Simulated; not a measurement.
Calculated with an electronic-structure code (gas phase, PBE0-D4/def2-TZVP geometries, no zero-point term in ΔE). CCSD(T)/CBS is the MP2 limit (def2-TZVPP, def2-QZVPP) plus CCSD(T) − MP2 in def2-TZVPP, frozen cores. This one scheme is used for every species. DFT in def2-TZVPP. For Br outer-core shells are correlated without core-valence functions, which leaves a few kJ/mol of doubt a bond. Scalar relativity is left out up to krypton. One conformer a species, not always the lowest.

Consider the hydrogenolysis of a B–Si bond: `C[SiH2]BBr` + H₂ → `BBr` + `C[SiH3]`.

| level | ΔE (kJ/mol) |
| --- | --- |
| ωB97X-V | -37.0 |
| ωB97M-V | -38.3 |
| HF/def2-TZVPP | -67.9 |
| CCSD/def2-TZVPP | -42.2 |
| CCSD(T)/def2-TZVPP | -36.7 |
| MP2/def2-QZVPP | -34.6 |
| MP2/CBS(def2) | -33.0 |
| CCSD/CBS(def2) | -38.9 |

Q: What does CCSD(T)/CBS give? (Estimate.)

A: the program gave: -33.4 kJ/mol. The listed levels differ from it by -3.6, -4.9, -34.5, -8.8, -3.3, -1.2, 0.4, -5.5 kJ/mol.

Largest T1 diagnostic among the species: 0.011.

In def2-TZVPP, CCSD(T) changes the Hartree–Fock value by +31.2 kJ/mol (the triples alone add +5.6 kJ/mol) and MP2 changes it by +31.5 kJ/mol. The D4 term adds +11.2 kJ/mol with B3LYP and +6.3 kJ/mol with PBE0; it sums over pairs of atoms, weighted by their polarisabilities, and B3LYP, whose exchange is more repulsive, gets the larger term.

B3LYP here is the variant with VWN-RPA as its local correlation; programs differ in this.

CCSD(T)/CBS has its own doubt, a few kJ/mol and more with outer-core shells, so smaller differences from it don't rank the levels.

Wall times of runs on species here (2 to 10 atoms): PBE0-D4/def2-TZVPP single point (4 runs), 0.05 to 2.5 s each on 2 to 4 threads; CCSD(T)/def2-TZVPP single point (4 runs), 0.1 to 68 s each on 2 to 4 threads; PBE0-D4/def2-TZVP relaxation (4 runs), 0.15 to 27 s each on 2 to 4 threads; CCSD(T)/def2-QZVPP single point (2 runs), 0.15 to 42 s each on 2 threads. They ran on Arm Neoverse V2 or Intel Xeon at 2.6 GHz (where recorded). Some hosts were shared with other jobs. The program was a development build.
